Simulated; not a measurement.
He+, 1 electrons, occupied as 2p1 (not the ground configuration).

All-electron calculation, scalar-relativistic Kohn-Sham, r2SCAN, spin-polarised, spherical densities, finite nucleus; open shells are filled with parallel spins first; meta-GGA in the generalised Kohn-Sham scheme; Gaussian nuclear charge, rms radius 1.6755 fm. Program: a radial shooting solver on a logarithmic mesh with Libxc functionals.

Energy parts (eV):
total: -13.079
kinetic: 12.835
electron-nucleus: -26.428
Hartree: 4.815
exchange-correlation: -4.300

Orbitals (lengths in bohr, moments of r in powers of bohr; <r^-3> diverges for s and p1/2; r(max) is where P^2 peaks):
| orbital | occ. | eigenvalue (eV) | r(max) | <1/r> | <r> | <r^-3> |
|---|---|---|---|---|---|---|
| 1s up | 0 | -48.1930 | 0.5050 | 1.959 | 0.7728 | - |
| 2p up | 1 | -9.8790 | 2.069 | 0.4856 | 2.565 | 0.3024 |

The highest occupied level is 2p up at -9.879 eV. The configuration is held as typed, so some empty levels lie below it. The density falls to 0.001 e/bohr^3 at r = 3.66 bohr. Spin moment in Bohr magnetons: 1. Summed over all electrons, <r^2> = 7.875 bohr^2, which gives a Langevin (diamagnetic) susceptibility term of -6.24 x 10^-6 cm^3/mol.

Run time: the calculation behind this took 0.07 s of wall time on one thread (processor not recorded).
